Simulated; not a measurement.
Born–Oppenheimer molecular dynamics of C₂H₈AlClO (13 atoms, charge 0, multiplicity 1). It starts from a rough guess of a transition structure, not a stationary point.

Theory: UKS BLYP-D4/STO-3G.

```json
{
 "ensemble": "NVE (velocity Verlet)",
 "time step": "0.5 fs",
 "steps asked": "150",
 "starting velocities drawn for": "600 K",
 "seed": "933362"
}
```

Frames 0.5 fs apart, positions in Å.

Velocities at 65.0 fs (Å/ps):

```
Al 3.85 -2.94 3.26
H 16.58 -44.40 52.80
C 6.19 13.98 -8.31
Cl 1.45 1.89 -7.23
H -11.20 -39.86 32.59
O 6.13 -2.42 3.72
C -20.71 -7.15 9.55
H 22.11 -14.03 -0.43
H 6.54 71.36 -11.16
H -33.93 -20.51 6.29
H -22.70 -13.80 9.98
H -31.62 -13.33 -6.01
H -24.44 43.92 9.28
```

```xyz
13
Properties=species:S:1:pos:R:3 time_fs=65.0 energy_less_start_eV=-0.936 T=1259
Al -0.219 -0.321 1.401
H 0.900 -0.920 2.740
C -1.123 -1.577 0.319
Cl -1.778 0.933 2.020
H 1.568 1.212 -0.026
O 0.748 0.727 -0.248
C 0.041 1.561 -1.200
H -1.514 -1.066 -0.545
H -2.069 -1.720 0.808
H -0.645 -2.472 0.004
H -1.000 1.175 -1.103
H 0.430 1.195 -2.173
H 0.079 2.610 -0.966
13
Properties=species:S:1:pos:R:3 time_fs=65.5 energy_less_start_eV=-0.822 T=1180
Al -0.217 -0.322 1.403
H 0.906 -0.940 2.763
C -1.120 -1.570 0.315
Cl -1.777 0.934 2.016
H 1.565 1.194 -0.009
O 0.751 0.726 -0.245
C 0.031 1.557 -1.195
H -1.503 -1.072 -0.547
H -2.067 -1.686 0.804
H -0.662 -2.484 0.007
H -1.012 1.168 -1.098
H 0.414 1.189 -2.177
H 0.067 2.634 -0.961
13
Properties=species:S:1:pos:R:3 time_fs=66.0 energy_less_start_eV=-0.758 T=1135
Al -0.214 -0.324 1.405
H 0.907 -0.957 2.779
C -1.117 -1.562 0.311
Cl -1.776 0.935 2.013
H 1.570 1.180 0.010
O 0.754 0.724 -0.243
C 0.020 1.553 -1.190
H -1.491 -1.077 -0.553
H -2.066 -1.655 0.803
H -0.677 -2.499 0.009
H -1.024 1.163 -1.094
H 0.398 1.187 -2.182
H 0.056 2.659 -0.958
13
Properties=species:S:1:pos:R:3 time_fs=66.5 energy_less_start_eV=-0.751 T=1130
Al -0.212 -0.325 1.407
H 0.904 -0.969 2.787
C -1.113 -1.555 0.307
Cl -1.775 0.936 2.009
H 1.581 1.170 0.030
O 0.756 0.721 -0.240
C 0.009 1.549 -1.186
H -1.479 -1.079 -0.565
H -2.068 -1.627 0.804
H -0.692 -2.517 0.012
H -1.036 1.159 -1.090
H 0.382 1.187 -2.188
H 0.045 2.683 -0.955
13
Properties=species:S:1:pos:R:3 time_fs=67.0 energy_less_start_eV=-0.789 T=1156
Al -0.209 -0.327 1.409
H 0.896 -0.977 2.789
C -1.110 -1.547 0.303
Cl -1.775 0.938 2.005
H 1.598 1.165 0.052
O 0.758 0.719 -0.237
C -0.002 1.545 -1.181
H -1.467 -1.079 -0.582
H -2.072 -1.602 0.808
H -0.707 -2.535 0.015
H -1.049 1.156 -1.087
H 0.365 1.190 -2.194
H 0.034 2.704 -0.954
13
Properties=species:S:1:pos:R:3 time_fs=67.5 energy_less_start_eV=-0.854 T=1201
Al -0.206 -0.329 1.411
H 0.883 -0.980 2.783
C -1.107 -1.540 0.299
Cl -1.774 0.939 2.002
H 1.618 1.163 0.073
O 0.759 0.715 -0.233
C -0.013 1.541 -1.177
H -1.455 -1.078 -0.604
H -2.077 -1.580 0.814
H -0.722 -2.554 0.019
H -1.062 1.154 -1.083
H 0.348 1.195 -2.200
H 0.023 2.720 -0.954
13
Properties=species:S:1:pos:R:3 time_fs=68.0 energy_less_start_eV=-0.932 T=1256
Al -0.202 -0.331 1.414
H 0.866 -0.980 2.770
C -1.104 -1.533 0.295
Cl -1.773 0.940 1.998
H 1.640 1.163 0.094
O 0.761 0.712 -0.229
C -0.024 1.537 -1.173
H -1.442 -1.074 -0.630
H -2.083 -1.560 0.820
H -0.738 -2.571 0.024
H -1.075 1.153 -1.079
H 0.331 1.203 -2.206
H 0.013 2.731 -0.957
13
Properties=species:S:1:pos:R:3 time_fs=68.5 energy_less_start_eV=-1.023 T=1320
Al -0.198 -0.333 1.416
H 0.845 -0.975 2.750
C -1.101 -1.526 0.290
Cl -1.773 0.942 1.995
H 1.660 1.165 0.113
O 0.762 0.708 -0.225
C -0.035 1.534 -1.169
H -1.429 -1.070 -0.658
H -2.088 -1.543 0.828
H -0.755 -2.586 0.031
H -1.087 1.153 -1.074
H 0.313 1.214 -2.210
H 0.003 2.734 -0.960
13
Properties=species:S:1:pos:R:3 time_fs=69.0 energy_less_start_eV=-1.134 T=1398
Al -0.194 -0.336 1.419
H 0.819 -0.967 2.724
C -1.099 -1.520 0.286
Cl -1.772 0.943 1.991
H 1.678 1.167 0.129
O 0.764 0.704 -0.220
C -0.046 1.531 -1.164
H -1.415 -1.065 -0.687
H -2.093 -1.528 0.834
H -0.772 -2.597 0.039
H -1.099 1.154 -1.069
H 0.295 1.227 -2.213
H -0.008 2.731 -0.966
13
Properties=species:S:1:pos:R:3 time_fs=69.5 energy_less_start_eV=-1.267 T=1492
Al -0.190 -0.338 1.422
H 0.790 -0.954 2.691
C -1.096 -1.513 0.281
Cl -1.771 0.945 1.988
H 1.692 1.170 0.143
O 0.765 0.700 -0.214
C -0.057 1.528 -1.160
H -1.399 -1.061 -0.716
H -2.096 -1.516 0.840
H -0.791 -2.606 0.049
H -1.111 1.155 -1.063
H 0.277 1.242 -2.215
H -0.018 2.721 -0.972
13
Properties=species:S:1:pos:R:3 time_fs=70.0 energy_less_start_eV=-1.418 T=1596
Al -0.186 -0.340 1.425
H 0.758 -0.937 2.652
C -1.094 -1.507 0.276
Cl -1.771 0.946 1.984
H 1.700 1.172 0.153
O 0.767 0.695 -0.209
C -0.068 1.526 -1.156
H -1.383 -1.057 -0.743
H -2.097 -1.505 0.844
H -0.810 -2.610 0.060
H -1.122 1.157 -1.057
H 0.259 1.259 -2.215
H -0.028 2.705 -0.979
13
Properties=species:S:1:pos:R:3 time_fs=70.5 energy_less_start_eV=-1.564 T=1697
Al -0.181 -0.343 1.428
H 0.724 -0.918 2.610
C -1.093 -1.502 0.271
Cl -1.770 0.948 1.981
H 1.702 1.174 0.159
O 0.769 0.691 -0.203
C -0.079 1.524 -1.152
H -1.365 -1.055 -0.767
H -2.096 -1.495 0.846
H -0.830 -2.610 0.073
H -1.133 1.159 -1.049
H 0.241 1.277 -2.213
H -0.038 2.683 -0.987
```

Of the whole run (75 fs, mean temperature of the second half 1522 K): The conserved energy stayed within 0.96 meV per atom of its start (net change -0.11 meV per atom), so the integration is sound. The system heated up, since it started high on the potential surface and ran downhill. A run of 0.075 ps of so small a system gives no equilibrium averages. The orbitals stay closed-shell, which can raise the energy where a bond breaks towards radicals; this wasn't checked here. Limits of this set-up: minimal basis.

Run time: 9.8 min on 1 CPU thread of a shared host.
